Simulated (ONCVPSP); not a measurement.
## Before and after: ONCV potential for Pu

ONCVPSP 4.0.1 input, shortened (lines: element, Z, core and valence counts, functional; n l f; lmax; l rc ep ncon nbas qcut; lloc lpopt rc5 dvloc0; l nproj debl; icmod fcfact rcfact), PBE, scalar-relativistic:

```
  Pu 94.00   13    4        4      upf
    1    0    2.00
    2    0    2.00
    2    1    6.00
    3    0    2.00
    3    1    6.00
    3    2   10.00
    4    0    2.00
    4    1    6.00
    4    2   10.00
    4    3   14.00
    5    0    2.00
    5    1    6.00
    5    2   10.00
    5    3    6.00
    6    0    2.00
    6    1    6.00
    7    0    1.50
    3
    0    2.40    0.00    4    8    6.00
    1    1.90    0.00    4    7    4.10
    2    2.55    0.42    3    6    4.50
    3    1.30    0.00    4    8    9.40
    4    5    0.95    0.00
    0    2    0.70
    1    2    1.00
    2    2    1.00
    3    1    3.30
    1    0.45    0.00
```

In the d channel the program set the typed energies aside and used 0.050, 1.050 Ha.

All-electron outer shells of the reference configuration (PBE, scalar-relativistic, ld1.x):

```
shell  level (eV)  outermost node (bohr)  outermost maximum (bohr)
   6s      -51.98                   0.75                      1.29
   6p      -25.35                   0.85                      1.56
   7s       -6.30                   1.69                      3.38
   5f       -4.90                   0.42                      0.99
```

Change: s: qcut 5.6; p: qcut 3.8; d: qcut 4.2; f: qcut 8.8.

Cutoffs: the cutoffs (Ha) at which the residual kinetic energy of the hardest occupied pseudo-wave falls to 1 and 0.1 mHa per electron; they do not see the model core or the augmentation charge, which bear on the density cutoff. Errors are all-electron minus pseudo energies relative to the spin-unpolarised reference configuration.

**Question.** How do hardness, ghosts and transferability respond?

**Answer.** The potential gets harder (69 Ha and 155 Ha → 135 Ha and 163 Ha); both files keep a bound ghost (d, p, s); the errors of the 4 common tests hardly move.

| quantity | base | changed |
| --- | --- | --- |
| cutoff, loose | 69 Ha | 135 Ha |
| cutoff, tight | 155 Ha | 163 Ha |
| loose cutoff by channel | s 11 Ha, p 33 Ha, f 69 Ha | s 10 Ha, p 34 Ha, f 135 Ha |
| bound ghosts | s, p, d | s, p, d |
| GHOST(+) flags under 300 eV | s at 108.7 eV | s at 103.7 eV |
| error for 5f6 6s2 6p6 7s2, meV [ΔE -2.53 eV] | +1.2 | +1.2 |
| error for 5f6 6s2 6p6 7s1, meV [ΔE 3.80 eV] | -3.1 | -3.1 |
| error for 5f6 6s2 6p6 7s0, meV [ΔE 15.52 eV] | -11 | -11 |
| error for 5f6 6s2 6p6 7s1 7p1, meV [ΔE 0.47 eV] | -0.7 | -0.7 |
| s: phases at 2.44 bohr within 0.05 rad from the reference energy up to (Ha; the scan ends near 5) | 3.3 | 3.1 |
| p: phases at 1.93 bohr within 0.05 rad from the reference energy up to (Ha; the scan ends near 5) | 3.5 | 3.6 |
| d: phases at 2.59 bohr within 0.05 rad from the reference energy up to (Ha; the scan ends near 5) | n/a | n/a |
| f: phases at 1.32 bohr within 0.05 rad from the reference energy up to (Ha; the scan ends near 5) | to the end of the scan | 4.9 |
| rms error of d²Exc/dni dnj with the model core, mHa | 1.12 | 1.24 |

 A true bound ghost makes a file unfit for plane-wave use even where its test errors are small: the radial tests pick states by their node count and pass the ghost by.

The phases are scanned on a grid, which can step over a narrow ghost, so a range of agreement may be shorter than given.

Of two timed runs behind this, the shorter needed 4.6 s of wall time and the longer 4.7 s, on one thread (processor not recorded).
